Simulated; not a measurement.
`CB(C)F` + HI → `CB(F)I` + CH₄ at 400 K and 1 bar (ligand exchange at a B–C bond).

Isolated molecules relaxed with PBE0-D4/def2-TZVP; ΔE leaves out vibrations. CCSD(T)/CBS is the MP2 limit (def2-TZVPP, def2-QZVPP) plus CCSD(T) − MP2 in def2-TZVPP, frozen cores. This one scheme is used for every species. Elements past krypton have def2 core potentials. For I outer-core shells are correlated without core-valence functions, which leaves a few kJ/mol of doubt a bond.

| species | CCSD(T)/CBS energy (Eh) | H − E (kJ/mol) | S (J/(mol·K)) |
| --- | --- | --- | --- |
| `CB(C)F` | -204.38401 | 236.3 | 340.2 |
| HI | -298.03592 | 25.7 | 215.0 |
| `CB(F)I` | -461.98270 | 139.1 | 356.1 |
| CH₄ | -40.46206 | 131.3 | 197.2 |

H − E and S are ideal-gas, rigid-rotor, harmonic terms from PBE0-D4/def2-TZVP, for one conformer and one mirror image of each species. 1 Eh = 2625.50 kJ/mol, R = 8.31446 J/(mol·K).

**Question.** By hand: ΔE, ΔH, ΔS and ΔG.

**Answer.** ΔE = (-461.98270) + (-40.46206) − (-204.38401) − (-298.03592) = -0.02483 Eh = -65.2 kJ/mol. Δ(H − E) = 139.1 + 131.3 − 236.3 − 25.7 = 8.4, so ΔH = -56.8 kJ/mol. ΔS = 356.1 + 197.2 − 340.2 − 215.0 = -1.9 J/(mol·K). ΔG = -56.8 − 400 × (-1.9)/1000 = -56.0 kJ/mol.

**Question.** By hand: the equilibrium constant, and the temperature at which ΔG would vanish if ΔH and ΔS stayed fixed.

**Answer.** log₁₀ K = −ΔG/(RT ln 10) = 7.3. ΔG = 0 at ΔH/ΔS = 29895 K, far beyond where these terms or the molecules hold.

The number of gas molecules stays the same, so ΔS is small and ΔH decides. A doubt of 5 kJ/mol in ΔE shifts log₁₀ K by 0.7 here. Other conformers and mirror images would add mixing entropy, several J/(mol·K) or more a flexible species. Modes under 60 cm⁻¹, often nearly free rotors, make the harmonic entropy too high. These are equilibria of isolated gas molecules and say nothing of rates. Largest T1 diagnostic: 0.011 (customary marks: 0.02 for closed shells, 0.045 for open ones).

Wall-clock times of runs on species here (2 to 10 atoms): PBE0-D4/def2-TZVPP single point (4 runs), 0.25 to 2.8 s each on 2 to 4 threads; CCSD(T)/def2-QZVPP single point (3 runs), 2.6 to 12 s each on 2 threads, plus one NVIDIA H100 GPU for one of the runs; MP2/def2-QZVPP single point, 10 s on 4 threads; PBE0-D4/def2-TZVP vibrational analysis (4 runs), 1.7 s to 2.4 min each on 2 to 4 threads. The processor was Arm Neoverse V2 (where recorded). Some hosts and some GPUs were shared, and the program was a development build.
